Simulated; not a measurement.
Species: gallium nitride flake of 10 rings (ovalene shape) (charge 0, multiplicity 1).

Method: PBE-D3(BJ)/def2-SVP. No frequencies were computed at this level.

Input:
```yaml
crystal:
  periodic: [false, false, false]
  atoms:
    - { symbol: N, position_ang: [-6.338052, -0.88485, 0.195644] }
    - { symbol: Ga, position_ang: [-6.347625, 0.945217, -0.020838] }
    - { symbol: N, position_ang: [-4.750164, 1.855928, -0.187904] }
    - { symbol: Ga, position_ang: [-4.753659, 3.690259, 0.025084] }
    - { symbol: N, position_ang: [-3.155406, 4.589308, 0.195045] }
    - { symbol: Ga, position_ang: [-1.563868, 3.65192, 0.011758] }
    - { symbol: N, position_ang: [0.006438, 4.550176, -0.408058] }
    - { symbol: Ga, position_ang: [1.567888, 3.650119, 0.040689] }
    - { symbol: N, position_ang: [3.153749, 4.588271, 0.269063] }
    - { symbol: Ga, position_ang: [4.752423, 3.693894, 0.077171] }
    - { symbol: N, position_ang: [4.749436, 1.865141, -0.175926] }
    - { symbol: Ga, position_ang: [6.353001, 0.957159, -0.063628] }
    - { symbol: N, position_ang: [6.341475, -0.870872, 0.139995] }
    - { symbol: Ga, position_ang: [4.755123, -1.819795, -0.007975] }
    - { symbol: N, position_ang: [4.727893, -3.664569, 0.19476] }
    - { symbol: Ga, position_ang: [3.162743, -4.599921, -0.041228] }
    - { symbol: N, position_ang: [1.584966, -3.659618, -0.203179] }
    - { symbol: Ga, position_ang: [-0.012446, -4.535139, 0.051006] }
    - { symbol: N, position_ang: [-1.598377, -3.626139, 0.28688] }
    - { symbol: Ga, position_ang: [-3.161746, -4.581738, 0.054064] }
    - { symbol: N, position_ang: [-4.746029, -3.677766, -0.194053] }
    - { symbol: Ga, position_ang: [-4.757669, -1.823882, -0.068305] }
    - { symbol: N, position_ang: [-3.173092, -0.902795, -0.279401] }
    - { symbol: Ga, position_ang: [-3.161738, 0.926943, -0.063933] }
    - { symbol: N, position_ang: [-1.584551, 1.824711, 0.26867] }
    - { symbol: Ga, position_ang: [0.000607, 0.914605, 0.036089] }
    - { symbol: N, position_ang: [1.587101, 1.81997, 0.275874] }
    - { symbol: Ga, position_ang: [3.166155, 0.926951, -0.059951] }
    - { symbol: N, position_ang: [3.182276, -0.900541, -0.303061] }
    - { symbol: Ga, position_ang: [1.591136, -1.816202, -0.162318] }
    - { symbol: N, position_ang: [-0.001538, -0.899938, -0.230306] }
    - { symbol: Ga, position_ang: [-1.588719, -1.810786, -0.048571] }
    - { symbol: H, position_ang: [-7.200944, -1.406283, 0.061172] }
    - { symbol: H, position_ang: [-7.679322, 1.752451, -0.016576] }
    - { symbol: H, position_ang: [-6.116081, 4.443212, 0.069079] }
    - { symbol: H, position_ang: [-3.122569, 5.585801, -0.005265] }
    - { symbol: H, position_ang: [0.004638, 5.539484, -0.167689] }
    - { symbol: H, position_ang: [3.12063, 5.587843, 0.083896] }
    - { symbol: H, position_ang: [6.115112, 4.444411, 0.149206] }
    - { symbol: H, position_ang: [7.684529, 1.761467, -0.117815] }
    - { symbol: H, position_ang: [7.207718, -1.399578, 0.084557] }
    - { symbol: H, position_ang: [5.623677, -4.144236, 0.16459] }
    - { symbol: H, position_ang: [3.134337, -6.1515, -0.08833] }
    - { symbol: H, position_ang: [-0.016621, -6.101754, 0.111806] }
    - { symbol: H, position_ang: [-3.115617, -6.13471, 0.081318] }
    - { symbol: H, position_ang: [-5.62722, -4.15273, -0.01331] }
basis:
  gaussian: { orbitals: def2-svp }
hamiltonian:
  xc: pbe
  dispersion: d3bj
relax:
  max_steps: 150
  f_tol: 0.02
scf:
  lower_state_search: "off"
```

Output:

```
Functional definition: PBE
these checks for a lower state are left out or cut short: stability, starts, cluster_reference, orbital_swaps, neighbouring_geometries, increment
9244 factors; their error is unknown
mean field evaluation 1: about -861693.5209 eV, gradient 3.0e2 eV
mean field evaluation 2: about -860932.8424 eV, gradient 5.5e2 eV
mean field evaluation 4: about -861536.8556 eV, gradient 2.5e2 eV
mean field evaluation 8: about -861860.0433 eV, gradient 9.3e0 eV
mean field evaluation 16: about -861860.2527 eV, gradient 1.2e-1 eV
mean field evaluation 32: about -861859.7796 eV, gradient 1.0e-5 eV
mean field -861859.77956576 eV, -31672.7627095013 hartree, gradient 4.8e-6 eV, S^2 0.000000; 0 other end points of the search recorded, 0 dependent functions left out
reference -861859.77967223 eV, -31672.7627134138 hartree; 311, 311 occupied and 495, 495 virtual orbitals, 9244 factors
relax step   1: F+E_penalty+E_count = -861862.07064205 eV  Δ(F+E_penalty+E_count) = +0.000e0 eV  max|allowed force component| = 7.942e-1 eV/Å  Δτ_max = 0.0000 Å  (31 SCF iters, accepted)
these checks for a lower state are left out or cut short: stability, starts, cluster_reference, orbital_swaps, neighbouring_geometries, increment
9244 factors; their error is unknown
mean field -861860.43153570 eV, -31672.7866689544 hartree, gradient 2.0e-6 eV, S^2 0.000000; 0 other end points of the search recorded, 0 dependent functions left out
reference -861860.43164278 eV, -31672.7866728895 hartree; 311, 311 occupied and 495, 495 virtual orbitals, 9244 factors
relax step   2: F+E_penalty+E_count = -861862.67905235 eV  Δ(F+E_penalty+E_count) = -6.084e-1 eV  max|allowed force component| = 3.822e-1 eV/Å  Δτ_max = 0.1496 Å  (26 SCF iters, accepted)
these checks for a lower state are left out or cut short: stability, starts, cluster_reference, orbital_swaps, neighbouring_geometries, increment
9244 factors; their error is unknown
mean field -861860.63927316 eV, -31672.7943031654 hartree, gradient 1.8e-6 eV, S^2 0.000000; 0 other end points of the search recorded, 0 dependent functions left out
reference -861860.63937971 eV, -31672.7943070811 hartree; 311, 311 occupied and 495, 495 virtual orbitals, 9244 factors
relax step   3: F+E_penalty+E_count = -861862.87588373 eV  Δ(F+E_penalty+E_count) = -1.968e-1 eV  max|allowed force component| = 1.033e-1 eV/Å  Δτ_max = 0.2000 Å  (26 SCF iters, accepted)
these checks for a lower state are left out or cut short: stability, starts, cluster_reference, orbital_swaps, neighbouring_geometries, increment
9244 factors; their error is unknown
mean field -861860.65878959 eV, -31672.7950203808 hartree, gradient 1.1e-6 eV, S^2 0.000000; 0 other end points of the search recorded, 0 dependent functions left out
reference -861860.65889595 eV, -31672.7950242895 hartree; 311, 311 occupied and 495, 495 virtual orbitals, 9244 factors
relax step   4: F+E_penalty+E_count = -861862.89464010 eV  Δ(F+E_penalty+E_count) = -1.876e-2 eV  max|allowed force component| = 1.093e-2 eV/Å  Δτ_max = 0.0987 Å  (21 SCF iters, accepted)
these checks for a lower state are left out or cut short: stability, starts, cluster_reference, orbital_swaps, neighbouring_geometries, increment
9244 factors; their error is unknown
mean field evaluation 64: about -861860.6606 eV, gradient 1.6e-6 eV
mean field -861860.66055541 eV, -31672.7950852734 hartree, gradient 1.6e-6 eV, S^2 0.000000; 0 other end points of the search recorded, 0 dependent functions left out
reference -861860.66066174 eV, -31672.7950891810 hartree; 311, 311 occupied and 495, 495 virtual orbitals, 9244 factors
relax step   5: F+E_penalty+E_count = -861862.89602157 eV  Δ(F+E_penalty+E_count) = -1.381e-3 eV  max|allowed force component| = 9.756e-3 eV/Å  Δτ_max = 0.0365 Å  (21 SCF iters, accepted)
these checks for a lower state are left out or cut short: stability, starts, cluster_reference, orbital_swaps, neighbouring_geometries, increment
9244 factors; their error is unknown
mean field -861860.66050877 eV, -31672.7950835594 hartree, gradient 1.5e-6 eV, S^2 0.000000; 0 other end points of the search recorded, 0 dependent functions left out
reference -861860.66061510 eV, -31672.7950874670 hartree; 311, 311 occupied and 495, 495 virtual orbitals, 9244 factors
relax step   6: F+E_penalty+E_count = -861862.89597300 eV  Δ(F+E_penalty+E_count) = +4.857e-5 eV  max|allowed force component| = 2.628e-2 eV/Å  Δτ_max = 0.0158 Å  (22 SCF iters, rejected (line search))
these checks for a lower state are left out or cut short: stability, starts, cluster_reference, orbital_swaps, neighbouring_geometries, increment
9244 factors; their error is unknown
mean field -861860.66065048 eV, -31672.7950887675 hartree, gradient 1.4e-6 eV, S^2 0.000000; 0 other end points of the search recorded, 0 dependent functions left out
reference -861860.66075681 eV, -31672.7950926750 hartree; 311, 311 occupied and 495, 495 virtual orbitals, 9244 factors
relax step   7: F+E_penalty+E_count = -861862.89623261 eV  Δ(F+E_penalty+E_count) = -2.110e-4 eV  max|allowed force component| = 3.356e-3 eV/Å  Δτ_max = 0.0077 Å  (22 SCF iters, accepted)
Total energy: -861862.89633893 eV, -31672.8772488026 hartree
Atom 0 at    -6.388163    -0.863419    -0.002487 Å, force    -0.000066     0.000629     0.000187 eV/Å
Atom 1 at    -6.482632     0.980434     0.009982 Å, force    -0.000175    -0.000225     0.000430 eV/Å
Atom 2 at    -4.853416     1.883123    -0.002676 Å, force    -0.000425     0.000271    -0.000717 eV/Å
Atom 3 at    -4.898907     3.745169     0.007302 Å, force    -0.000439    -0.000017     0.000675 eV/Å
Atom 4 at    -3.258974     4.591828    -0.011865 Å, force     0.002959    -0.000871     0.000199 eV/Å
Atom 5 at    -1.622203     3.735504    -0.024570 Å, force     0.000106    -0.000153     0.001405 eV/Å
Atom 6 at    -0.000278     4.614027    -0.025258 Å, force    -0.000011     0.000321    -0.001199 eV/Å
Atom 7 at     1.621721     3.735718    -0.013704 Å, force     0.000324     0.000144     0.001558 eV/Å
Atom 8 at     3.258263     4.592245     0.011705 Å, force    -0.003356    -0.000799    -0.000504 eV/Å
Atom 9 at     4.898313     3.745772     0.028469 Å, force     0.000673    -0.000224     0.001258 eV/Å
Atom 10 at     4.853202     1.883752     0.010636 Å, force     0.000042     0.000749    -0.000425 eV/Å
Atom 11 at     6.482595     0.981358     0.016640 Å, force     0.000595    -0.000908    -0.000241 eV/Å
Atom 12 at     6.388282    -0.862580     0.018355 Å, force     0.000697     0.001189    -0.000570 eV/Å
Atom 13 at     4.822688    -1.842054     0.010842 Å, force    -0.001369     0.000579    -0.001117 eV/Å
Atom 14 at     4.745330    -3.687465     0.018546 Å, force    -0.000601    -0.001939    -0.000721 eV/Å
Atom 15 at     3.191747    -4.685868     0.008447 Å, force     0.001250     0.000128    -0.000564 eV/Å
Atom 16 at     1.604049    -3.710592    -0.007585 Å, force    -0.000486     0.000186    -0.000504 eV/Å
Atom 17 at     0.000264    -4.658019    -0.006432 Å, force     0.000355    -0.000089     0.003102 eV/Å
Atom 18 at    -1.603533    -3.710715    -0.016627 Å, force    -0.000080     0.000410    -0.000288 eV/Å
Atom 19 at    -3.191153    -4.686211    -0.005959 Å, force    -0.000764    -0.000248     0.001441 eV/Å
Atom 20 at    -4.744913    -3.688090    -0.010731 Å, force     0.001260    -0.001096     0.000299 eV/Å
Atom 21 at    -4.822427    -1.842678    -0.013759 Å, force     0.000498     0.000680     0.000014 eV/Å
Atom 22 at    -3.218282    -0.906596    -0.025249 Å, force    -0.000083     0.000229     0.000485 eV/Å
Atom 23 at    -3.230455     0.954447    -0.021288 Å, force     0.000175    -0.000044     0.000311 eV/Å
Atom 24 at    -1.614387     1.876942    -0.031350 Å, force    -0.000034     0.000305     0.000192 eV/Å
Atom 25 at     0.000010     0.948555    -0.030929 Å, force     0.000016    -0.000694     0.003283 eV/Å
Atom 26 at     1.614251     1.877171    -0.022750 Å, force     0.000028     0.000088     0.000103 eV/Å
Atom 27 at     3.230365     0.954816    -0.007175 Å, force    -0.000140     0.000310     0.000425 eV/Å
Atom 28 at     3.218408    -0.906222    -0.006643 Å, force     0.000624    -0.000159    -0.000000 eV/Å
Atom 29 at     1.611564    -1.842785    -0.015999 Å, force    -0.000191    -0.000233     0.000613 eV/Å
Atom 30 at     0.000144    -0.913547    -0.030568 Å, force    -0.000111     0.000370     0.000566 eV/Å
Atom 31 at    -1.611264    -1.842896    -0.026091 Å, force     0.000331    -0.000819     0.000838 eV/Å
Atom 32 at    -7.274967    -1.376628     0.004457 Å, force     0.000269    -0.001025     0.000191 eV/Å
Atom 33 at    -7.856722     1.739056     0.030591 Å, force     0.000222    -0.000006    -0.001463 eV/Å
Atom 34 at    -6.247345     4.548216     0.031535 Å, force     0.000281     0.000170    -0.002101 eV/Å
Atom 35 at    -3.261118     5.616407    -0.005628 Å, force    -0.001276     0.000463    -0.000376 eV/Å
Atom 36 at    -0.000372     5.637772    -0.020675 Å, force     0.000044    -0.000411     0.000648 eV/Å
Atom 37 at     3.260199     5.616794     0.022687 Å, force     0.001331     0.000065    -0.001322 eV/Å
Atom 38 at     6.246573     4.548941     0.058923 Å, force    -0.000425     0.000054    -0.002879 eV/Å
Atom 39 at     7.856751     1.740174     0.019339 Å, force    -0.000499    -0.000096     0.001800 eV/Å
Atom 40 at     7.275180    -1.375668     0.023156 Å, force    -0.000534    -0.000800     0.000094 eV/Å
Atom 41 at     5.630897    -4.202947     0.028230 Å, force     0.000058     0.001484    -0.000553 eV/Å
Atom 42 at     3.215724    -6.254768     0.013158 Å, force    -0.000104     0.000356     0.000648 eV/Å
Atom 43 at     0.000256    -6.229887     0.007435 Å, force     0.000059     0.000425    -0.002547 eV/Å
Atom 44 at    -3.214828    -6.255068     0.008642 Å, force     0.000026     0.000506    -0.002223 eV/Å
Atom 45 at    -5.630441    -4.203619    -0.003285 Å, force    -0.001053     0.000748    -0.000447 eV/Å
Dipole moment:    -0.000112     0.227330     0.005387 e Å
Checks for a lower state left out: stability, starts, cluster_reference, orbital_swaps, neighbouring_geometries, increment
```

Cost: about 30 core-minutes (a rough figure).
